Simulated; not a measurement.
Reactions of C2H6OS2, SMILES `CC(O)(S)S`.

Computed with an electronic-structure code on PBE0-D4/def2-TZVP structures; ΔE is electronic, products minus reactants. CCSD(T)/CBS is the MP2 limit (def2-TZVPP, def2-QZVPP) plus CCSD(T) − MP2 in def2-TZVPP, frozen cores. This one scheme is used for every species, atoms too. No spin–orbit coupling; open shells (•) take unrestricted orbitals. Spin–orbit coupling would lower the free atoms: a little for C, O, S. Elements past krypton have def2 core potentials. For I, Se, Zr outer-core shells are correlated without core-valence functions, so the limit isn't a true one: a few kJ/mol of doubt a bond, and 10 to 20 or more in all where bonds break to atoms. Scalar relativity is left out up to krypton. One conformer a species, not always the lowest.

Problem. Order these by ΔE at CCSD(T)/CBS, lowest first. (Best estimate.)
A. `CC(O)(S)S` + H–F → `CC(F)(S)S` + H₂O
B. `CC(O)(S)S` + `[CH3][Zr]([OH])([I])[I]` → `C[O][Zr]([CH3])([I])[I]` + `OC(S)S`
C. `CC(O)(S)S` → 2 C• + 6 H• + O• + 2 S•
D. `CC(O)(S)S` + H₂Se → `OC(S)(S)[SeH]` + CH₄
E. `CC(O)(S)S` + `CC(=N)BO` → `C/N=C(\C)BO` + `OC(S)S`
F. `CC(O)(S)S` + H₂ → `CC(O)S` + H₂S
G. `CC(O)(S)S` → `[CH2]` (triplet) + `OC(S)S`
H. `CC(O)(S)S` + NH₃ → `CC(N)(S)S` + H₂O

Solution. F (-55.4 kJ/mol), H (-7.4 kJ/mol), A (+9.6 kJ/mol), D (+23.3 kJ/mol), E (+41.9 kJ/mol), B (+57.7 kJ/mol), G (+454.1 kJ/mol), C (+3893.3 kJ/mol).

Largest T1 diagnostic: 0.014, for `C[O][Zr]([CH3])([I])[I]`.

Wall-clock times of runs on species here (2 to 14 atoms): PBE0-D4/def2-TZVPP single point (18 runs), 0.05 to 20 s each on 2 to 4 threads, plus one NVIDIA H100 GPU for 2 of the runs; MP2/def2-QZVPP single point (10 runs), 5.5 to 85 s each on 2 to 4 threads, plus one NVIDIA H100 GPU for 2 of the runs. They ran on various AMD EPYC, Arm Neoverse and Intel Xeon processors (where recorded). Some hosts and some GPUs were shared with other jobs. The program was a development build.
